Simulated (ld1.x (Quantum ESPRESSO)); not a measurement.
# Building the PAW potential for Ni (Z = 28) (BP86, scalar-relativistic).

Ni, PAW, made with ld1.x (Quantum ESPRESSO) 7.5 (BP86, scalar-relativistic). Core [Ne] 3s2, reference 3p6 3d8 4s1.5 4p0 (charge +0.5). Waves: 4s (bound): rcut 1.25, rcutus 1.65 bohr; 4s channel at 0.1 Ry: rcut 1.25, rcutus 1.65 bohr; 3p (bound): rcut 1.15, rcutus 1.25 bohr; 4p (bound, empty): rcut 1.15, rcutus 1.25 bohr; 3d (bound): rcut 1.25, rcutus 1.35 bohr; 3d channel at 1.55 Ry: rcut 1.25, rcutus 1.35 bohr; 4f channel at -0.1 Ry: rcut 1.20, rcutus 1.60 bohr; 4f channel at 1.85 Ry: rcut 1.20, rcutus 1.60 bohr. Local part: all-electron potential smoothed inside 1.05 bohr (lloc = -1). Core correction: a·sin(br)/r model core inside 1.15 bohr. Augmentation charge: GAUSS, radius 1.20 bohr.

All-electron outer shells of the reference configuration (BP86, scalar-relativistic, ld1.x):

```tsv
shell	level (eV)	outermost node (bohr)	outermost maximum (bohr)
3s	-115.52	0.30	0.64
3p	-75.87	0.27	0.65
3d	-13.36	–	0.63
4s	-9.48	0.92	2.18
4p	-4.34	1.00	2.84
```

What the tests gave:

- Configuration tests: test run stopped at test 1 of 7 (negative rho)
- Lowest eigenvalue of the overlap operator: -33.92 (p channel); it is negative, so in a basis up to 400 Ry S is not positive definite and the file is unfit for use

The ghost test of this file was not conclusive. Its overlap operator is not positive definite in a basis up to 400 Ry (lowest eigenvalue s -0.14, p -33.92, f -1.75), so the file is unfit for use: the generalised eigenproblem breaks down once the basis is large enough, and its test numbers describe a broken file.

Generation and tests took about 2.3 s on one core of a shared server CPU.
